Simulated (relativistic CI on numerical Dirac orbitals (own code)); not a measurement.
Radial Dirac CI calculation of Bh⁶⁺: levels, rates and radial parameters.

Command:

```sh
python run_levels.py task.json out
```

Input:

```
atom Bh  Z=107  charge=6  electrons=101
nucleus A=270  rms_radius_fm=5.9733
hamiltonian dirac-coulomb  breit=on  qed=on  c_scale=1
orbitals kli  potential=per-configuration
slater_scale 1
correlation none
mixing on
configurations
  [Rn] 5f14 6d
  [Rn] 5f14 7s
  [Rn] 5f14 6f
  [Rn] 5f14 7p
  [Xe] 4f14 5d10 5f14 6s2 6p5 6d2
  [Rn] 5f14 6g
  [Rn] 5f14 7d
  [Rn] 5f14 8s
  [Rn] 5f14 8p
  [Rn] 5f13 6d2
  [Xe] 4f14 5d10 5f14 6s2 6p4 6d3
  [Rn] 5f14 5g
  [Rn] 5f14 7f
  [Rn] 5f13 6d 7s
  [Rn] 5f14 9s
  [Xe] 4f14 5d10 5f14 6s2 6p5 6d 6f
  [Rn] 5f14 9p
  [Rn] 5f13 5g 6d
  [Rn] 5f13 7s2
  [Xe] 4f14 5d10 5f14 6s2 6p5 6d 7s
  [Rn] 5f13 6d 7p
  [Xe] 4f14 5d10 5f14 6s2 6p5 6d 6g
  [Xe] 4f14 5d10 5f14 6s2 6p5 7s2
  [Rn] 5f13 6f 7p
  [Rn] 5f13 7s 7p
  [Xe] 4f14 5d10 5f14 6s2 6p5 6d 7p
  [Rn] 5f13 6d 6f
  [Rn] 5f13 6g 7s
  [Xe] 4f14 5d10 5f13 6s2 6p5 6d 7s2
  [Rn] 5f13 6d 7d
  [Xe] 4f14 5d10 5f14 5g 6s2 6p5 7s
  [Xe] 4f14 5d10 5f14 6s2 6p5 7s 7p
  [Xe] 4f14 5d10 5f14 6s2 6p5 6g 7s
  [Xe] 4f14 5d10 5f14 6s2 6p4 6d 7s2
end
```

Hardware: one thread of Neoverse-V2, on a shared host. Rates were computed among at most 200 levels.

(1) How large is the problem, and how long does it take?

## Answers

(1) 1970 determinants at the lowest M give 1970 levels; 331 SCF iterations in all; about 5.3 s of CPU and 0.13 GiB at the peak.
